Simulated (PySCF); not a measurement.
Mean harmonic wavenumber (cm⁻¹) of eight silicon and germanium compounds: PBE-D3(BJ) beside ωB97X-D3(BJ), computed with PySCF for isolated molecules in the bases named; differences from unrounded values. The eight are the first of their class met in an unordered collection, after screening for sound electronic states; none was chosen by its value. Each level has its own optimised geometry.

```
molecule                                        basis  ωB97X-D3(BJ)
-------------------------------------------  --------  ------------
CH6FNOSi2, SMILES F[Si@@H]1CN[SiH2]O1        def2-SVP          1166
C₂H₆F₂Si, SMILES C[Si@H](F)CF                def2-SVP          1283
C3H9NOSi, SMILES C/C=C/[Si@@H](N)O           def2-SVP          1359
ClGeH3S3, SMILES [Ge]([SH])([SH])([SH])[Cl]  def2-SVP           751
C3H12Si2, SMILES [SiH3]CCC[SiH3]             def2-SVP          1320
C4H12OSi, SMILES C[Si@@H](CC)OC              def2-SVP          1415
C2H9FSi3, SMILES [SiH2]1C[SiH2][Si]1(F)C     def2-SVP          1155
C₂H₅NO₂Si, SMILES O[Si@@H]1C=NCO1            def2-SVP          1280
```

**Question.** Estimate the PBE-D3(BJ) values and say how PBE-D3(BJ) differs from ωB97X-D3(BJ) over the set. (The exact figures need the calculation; the answer reports its results.)

**Answer.** 
| molecule | PBE-D3(BJ) | difference |
|---|---|---|
| CH6FNOSi2, SMILES F[Si@@H]1CN[SiH2]O1 | 1111 | -55 |
| C₂H₆F₂Si, SMILES C[Si@H](F)CF | 1232 | -51 |
| C3H9NOSi, SMILES C/C=C/[Si@@H](N)O | 1305 | -54 |
| ClGeH3S3, SMILES [Ge]([SH])([SH])([SH])[Cl] | 704 | -47 |
| C3H12Si2, SMILES [SiH3]CCC[SiH3] | 1264 | -56 |
| C4H12OSi, SMILES C[Si@@H](CC)OC | 1360 | -55 |
| C2H9FSi3, SMILES [SiH2]1C[SiH2][Si]1(F)C | 1103 | -52 |
| C₂H₅NO₂Si, SMILES O[Si@@H]1C=NCO1 | 1218 | -62 |
PBE-D3(BJ) lies below ωB97X-D3(BJ) in 8 and above it in 0 of the eight; the mean signed difference is -54 and the largest -62 cm⁻¹.
